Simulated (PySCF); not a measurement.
B(F)(Me)(SiH3), SMILES CB(F)[SiH3] (CH6BFSi) (PBE0/def2-SVP optimised geometry):

```
10

B      0.095     0.885     0.000
F     -0.551     2.050     0.000
C      1.656     0.885     0.000
H      2.008     0.454    -0.956
H      2.051     0.215     0.782
H      2.096     1.887     0.116
Si    -1.075    -0.797    -0.042
H     -0.268    -2.050     0.106
H     -1.813    -0.877    -1.345
H     -2.096    -0.765     1.054
```

Calculation: PBE0/def2-TZVP (PySCF).

Question: What are the frontier orbital energies and the dipole moment?

Answer: HOMO-2 -9.67 eV, HOMO-1 -9.62 eV, HOMO -7.96 eV, LUMO -1.24 eV, LUMO+1 0.77 eV; dipole moment 1.36 D.

On the same geometry PySCF with PBE/def2-TZVP gives HOMO-2 -8.33 eV, HOMO-1 -8.26 eV, HOMO -6.66 eV, LUMO -2.21 eV, LUMO+1 0.05 eV; dipole moment 1.32 D.

Meta-Löwdin charges at PBE0/def2-TZVP: B1 0.30, F2 -0.28, C3 -0.48, H4 0.15, H5 0.14, H6 0.13, Si7 0.26, H8 -0.08, H9 -0.07, H10 -0.07.
